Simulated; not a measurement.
Reaction (redistribution): `O[Si]1(F)CS1` + `NB[SeH]` → `F[SiH]1CS1` + `NB(O)[SeH]`

Calculated with an electronic-structure code (gas phase, PBE0-D4/def2-TZVP geometries, no zero-point term in ΔE). CBS: MP2 limit from def2 TZ/QZ plus the TZ coupled-cluster correction, frozen cores. DFT in def2-TZVPP. For Se outer-core shells are correlated without core-valence functions, which leaves a few kJ/mol of doubt a bond. Scalar relativity is left out up to krypton. One conformer a species, not always the lowest.

```
       species  r2SCAN0 energy (Eh)
`O[Si]1(F)CS1`           -902.71910
     `NB[SeH]`          -2483.58408
  `F[SiH]1CS1`           -827.44492
  `NB(O)[SeH]`          -2558.85473
```

Q: Work out ΔE.

A: ΔE = (-827.44492) + (-2558.85473) − (-902.71910) − (-2483.58408) = 0.00353 Eh = +0.10 eV. CCSD(T)/CBS gives +0.11 eV.

Largest T1 diagnostic among the species: 0.012.

Leaving LDA and LC-ωPBE aside and taking each functional with its dispersion term where it has one, the values, not all of them listed here, spread over 0.06 eV, from PBE-D4 to r2SCAN-D4. LDA lies −0.04 eV from PBE without D4. At CCSD(T), def2-SVP lies −0.28 eV from the extrapolated value and def2-TZVPP −0.01 eV.

Wall-clock times of runs on species here (7 to 8 atoms): PBE-D4/def2-TZVPP single point (4 runs), 1.6 to 4.1 s each; PBE0-D4/def2-TZVP vibrational analysis (4 runs), 81 s to 2.7 min each. They ran on 2 threads of various Arm Neoverse and Intel Xeon processors. The hosts were shared with other jobs. The program was a development build.
